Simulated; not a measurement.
Start from `C[N](C)[InH2]` and change one element to get `C[N](C)[GaH2]`.

PBE0-D4/def2-TZVP geometries, multiplicity 1.

Elements past krypton have def2 core potentials. Scalar relativity is left out up to krypton.

```csv
property,`C[N](C)[InH2]`
size of the dipole moment (ωB97M-V/def2-TZVPP) / D,0.03
HOMO–LUMO gap (PBE0/def2-TZVPP) / eV,4.74
LUMO energy (B3LYP/def2-TZVPP) / eV,-1.46
LUMO energy (ωB97M-V/def2-TZVPP) / eV,0.15
HOMO–LUMO gap (PBE/def2-TZVPP) / eV,2.96
HOMO–LUMO gap (B3LYP/def2-TZVPP) / eV,4.32
```

(1) Give the same properties after the change, and the shifts. (Best estimate.)

Results:

(1) The calculation gave: 
```tsv
property	`C[N](C)[GaH2]`	shift
size of the dipole moment (ωB97M-V/def2-TZVPP) / D	0.66	0.63
HOMO–LUMO gap (PBE0/def2-TZVPP) / eV	5.51	0.77
LUMO energy (B3LYP/def2-TZVPP) / eV	-1.09	0.37
LUMO energy (ωB97M-V/def2-TZVPP) / eV	0.82	0.67
HOMO–LUMO gap (PBE/def2-TZVPP) / eV	3.61	0.65
HOMO–LUMO gap (B3LYP/def2-TZVPP) / eV	5.08	0.76
```

With PBE0 the HOMO falls by 0.40 eV and the LUMO rises by 0.38 eV, so the gap widens by about 0.78 eV. PBE moves the HOMO by -0.36 eV and ωB97M-V by -0.41 eV.

B3LYP here is the variant with VWN-RPA as its local correlation; programs differ in this.

Positive LUMOs are unbound, so they and the gaps depend on the basis.

Wall times of runs on species here (12 atoms): PBE0-D4/def2-TZVPP single point (2 runs), 2.5 to 3.2 s each; B97M-V/def2-TZVPP single point (2 runs), 8 to 11 s each; PBE0-D4/def2-TZVP relaxation (2 runs), 21 to 25 s each; PBE0-D4/def2-TZVP vibrational analysis (2 runs), 2.3 to 2.8 min each. They ran on 4 threads of Arm Neoverse V1 (where recorded). Some hosts were shared with other jobs. The program was a development build.
